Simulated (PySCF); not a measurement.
# `C=[CH][Ge]([F])([F])[F]`, C2H3F3Ge

Geometry:
```
atom   x (Å)   y (Å)   z (Å)
 Ge1  -0.182   0.319  -1.199
  C2  -0.195   0.308   0.767
  C3   0.374  -0.644   1.482
  H4  -0.705   1.149   1.212
  H5   0.882  -1.480   1.028
  H6   0.350  -0.618   2.561
  F7   1.370   0.306  -1.957
  F8  -0.962   1.681  -1.908
  F9  -0.932  -1.023  -1.985
```

Theory: GIAO wB97X-D/def2-SVP magnetisability, rotational g tensor and spin-rotation constants, non-relativistic, gas phase in PySCF 2.14.0. Geometry: GFN2-xTB.

The calculation is non-relativistic, which matters for the atoms heavier than Zn.

(1) Give the nuclear spin-rotation constants along the inertial axes (H = +C I·J) beside the isotropic shieldings.

## Answers

(1) Rotational constants 3.5067, 1.8896, 1.8229 GHz. A star marks the isotopologue with that one atom substituted, in its own axes.
```tsv
atom	isotope	Caa (kHz)	Cbb (kHz)	Ccc (kHz)	mean (kHz)	σ (ppm)
H4	1H	-0.358	0.174	-0.227	-0.137	25.9
H5	1H	-0.350	0.182	-0.221	-0.130	25.5
H6	1H	0.267	-0.148	-0.215	-0.032	25.2
F7	19F	3.544	1.411	1.266	2.074	328.6
F8	19F	2.497	1.533	1.553	1.861	333.0
F9	19F	3.512	1.434	1.267	2.071	328.4
Ge1	73Ge*	-0.822	-0.487	-0.490	-0.600	1562.8
C2	13C*	1.229	0.718	0.216	0.721	73.7
C3	13C*	1.391	0.811	0.179	0.794	55.8
```
For the geometry as given, no vibrational averaging.

The PySCF run behind this (9 atoms in its input) took 19 s of wall time on one thread of Arm Neoverse V1, with a peak memory of 0.65 GiB. The host was shared with other jobs.
